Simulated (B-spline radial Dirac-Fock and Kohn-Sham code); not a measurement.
**Radiative decay of the M4 hole in Db⁺**

System: Db⁺, [Rn] 5f14 6d2 7s2 (predicted ground configuration).

Input file task.json (cfg lists n, l and occupation; rrms is the nuclear radius in fm):

```json
{"items": [{
  "Z": 105,
  "q": 1,
  "cfg": [[1, 0, 2], [2, 0, 2], [2, 1, 6], [3, 0, 2], [3, 1, 6], [3, 2, 10], [4, 0, 2], [4, 1, 6], [4, 2, 10], [4, 3, 14], [5, 0, 2], [5, 1, 6], [5, 2, 10], [5, 3, 14], [6, 0, 2], [6, 1, 6], [6, 2, 2], [7, 0, 2]],
  "A": 268,
  "rrms": 5.9599,
  "do": ["binding", "quiet", "decay"],
  "holes": ["K", "L1", "L2", "L3", "M1", "M2", "M3", "M4", "M5", "N1", "N2", "N3", "N4", "N5", "N6", "N7"]
}]}
```

Run with: `python xray_run.py task.json out`

The computed values come from an atomic code on a B-spline grid: independent-particle rates on relativistic LDA orbitals of the hole state (multipoles up to L = 3, Coulomb Auger matrix elements, transition energies from Dirac-Fock).

| line | multipole | energy (eV) | width (meV) | share (%) |
| --- | --- | --- | --- | --- |
| Mζ2 | E1 | 3346.0 | 17.4 | 3.96 |
| M4-N3 | E1 | 3847.3 | 1.24 | 0.281 |
| Mβ | E1 | 4729.8 | 366 | 83.2 |
| M4-O2 | E1 | 5002.5 | 4.41 | 1.00 |
| M4-O3 | E1 | 5135.5 | 0.318 | 0.0721 |
| M4-P2 | E1 | 5425.6 | 0.810 | 0.184 |
| M4-O6 | E1 | 5456.6 | 49.7 | 11.3 |

The listed lines hold 99.9 % of the radiative rate. The radiative width is 0.441 eV in the length form and 0.444 eV in the velocity form; the two differ because the transition energies are not eigenvalue differences of the potential that gave the orbitals.
